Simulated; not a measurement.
A set of 12 reactions (group exchange), with CCSD(T)/CBS values in kJ/mol:

```
                                                         reaction      ΔE
      `C[Si](C)(F)I` + `Cc1ccccc1` → `C[Si](C)(C)F` + `Ic1ccccc1`    99.1
            `B[Si](O)(F)[SiH3]` + CH₄ → `C[Si](O)(F)[SiH3]` + BH₃   -28.3
`[CH3][SnH]([CH3])[CH3]` + SiH₄ → `[CH3][SnH]([CH3])[SiH3]` + CH₄   -46.4
              `CNC([SiH3])S` + `BrCBr` → `[SiH3]C(Br)Br` + `CNCS`    -3.6
                        `NCB(O)Cl` + `CNCN` → `NB(O)Cl` + `CNCCN`  -146.1
                        `FCOB[SiH2]S` + CH₄ → `CB[SiH2]S` + `OCF`   128.6
                            `BCSCF` + `CC=S` → `BC(C)=S` + `CSCF`   -35.0
       `N=[CH][AlH][F]` + `COCCOC` → `CO[CH2][AlH][F]` + `COCC=N`     6.7
                        `C#C[TeH]` + `BC=O` → `O=CB[TeH]` + `C#C`  -110.5
        `C[SiH2][B](C)[AlH2]` + CH₄ → `C[B](C)[AlH2]` + `C[SiH3]`    -9.9
      `F[Si](F)(Cl)Cl` + `CCC(C)C` → `C[Si](F)(F)Cl` + `CCC(C)Cl`    79.1
           `[NH2][AlH][BH]F` + `CNC` → `CN[CH2][AlH][NH2]` + `BF`   -25.4
```

Isolated molecules relaxed with PBE0-D4/def2-TZVP; ΔE leaves out vibrations. CBS: MP2 limit from def2 TZ/QZ plus the TZ coupled-cluster correction, frozen cores. This one scheme is used for every species. DFT in def2-TZVPP. B3LYP here is the variant with VWN-RPA as its local correlation; programs differ in this. Elements past krypton have def2 core potentials. For Br, I, Sn, Te outer-core shells are correlated without core-valence functions, which leaves a few kJ/mol of doubt a bond. Scalar relativity is left out up to krypton. One conformer a species, not always the lowest. Close contacts that the SMILES don't draw, and that count in the energies: S···B 2.13 Å in `BC(C)=S`.

Task: Give the mean, mean absolute and largest difference (level minus CCSD(T)/CBS, kJ/mol) for: r2SCAN-D4, B3LYP-D4, ωB97X-V, ωB97M-V, PBE, r2SCAN, PBE0, B3LYP, MP2/def2-TZVPP, CCSD/def2-TZVPP, CCSD(T)/def2-TZVPP, SCS-MP2/def2-QZVPP, MP2/CBS(def2), CCSD/CBS(def2). (An estimate is asked.)

Result: The calculation gave: 
```json
{"level": "r2SCAN-D4", "mean": "-1.5", "mean absolute": "4.5", "largest": "-18.2"}
{"level": "B3LYP-D4", "mean": "-0.1", "mean absolute": "3.0", "largest": "-6.1"}
{"level": "ωB97X-V", "mean": "1.0", "mean absolute": "2.5", "largest": "7.6"}
{"level": "ωB97M-V", "mean": "-0.6", "mean absolute": "2.9", "largest": "6.3"}
{"level": "PBE", "mean": "-0.5", "mean absolute": "8.6", "largest": "-23.0"}
{"level": "r2SCAN", "mean": "-1.5", "mean absolute": "4.5", "largest": "-18.1"}
{"level": "PBE0", "mean": "-0.6", "mean absolute": "5.8", "largest": "-14.0"}
{"level": "B3LYP", "mean": "0.5", "mean absolute": "3.8", "largest": "7.4"}
{"level": "MP2/def2-TZVPP", "mean": "-1.5", "mean absolute": "4.2", "largest": "-8.5"}
{"level": "CCSD/def2-TZVPP", "mean": "1.1", "mean absolute": "2.2", "largest": "7.3"}
{"level": "CCSD(T)/def2-TZVPP", "mean": "0.6", "mean absolute": "1.6", "largest": "-5.6"}
{"level": "SCS-MP2/def2-QZVPP", "mean": "0.1", "mean absolute": "3.7", "largest": "7.2"}
{"level": "MP2/CBS(def2)", "mean": "-2.0", "mean absolute": "3.2", "largest": "-9.0"}
{"level": "CCSD/CBS(def2)", "mean": "0.5", "mean absolute": "1.9", "largest": "7.2"}
```

The largest T1 diagnostic in the set is 0.021, for `BC=O` (customary mark 0.02).

CCSD(T)/CBS is a level of theory with its own doubt, and the functionals carry their triple-zeta basis error, so these figures describe this set and don't rank the functionals.

Wall-clock times of runs on species here (4 to 17 atoms): PBE0-D4/def2-TZVPP single point (45 runs), 0.25 to 21 s each on 2 to 4 threads, plus one NVIDIA H100 GPU for 6 of the runs; B3LYP-D4/def2-TZVPP single point (45 runs), 0.4 to 16 s each on 2 to 4 threads, plus one NVIDIA H100 GPU for 6 of the runs; B97M-V/def2-TZVPP single point (34 runs), 0.85 to 18 s each on 2 to 4 threads, plus one NVIDIA H100 GPU for 4 of the runs; wB97M-V/def2-TZVPP single point (45 runs), 0.9 to 22 s each on 2 to 4 threads, plus one NVIDIA H100 GPU for 6 of the runs; MP2/def2-QZVPP single point (38 runs), 3.5 to 48 s each on 2 to 4 threads, plus one NVIDIA H100 GPU for 7 of the runs; PBE0-D4/def2-TZVP vibrational analysis (33 runs), 1.7 s to 4 min each on 2 to 4 threads, plus one NVIDIA H100 GPU for 4 of the runs. They ran on various AMD EPYC, Arm Neoverse and Intel Xeon processors (where recorded). Some hosts and some GPUs were shared, so the times are rough. The program was a development build.
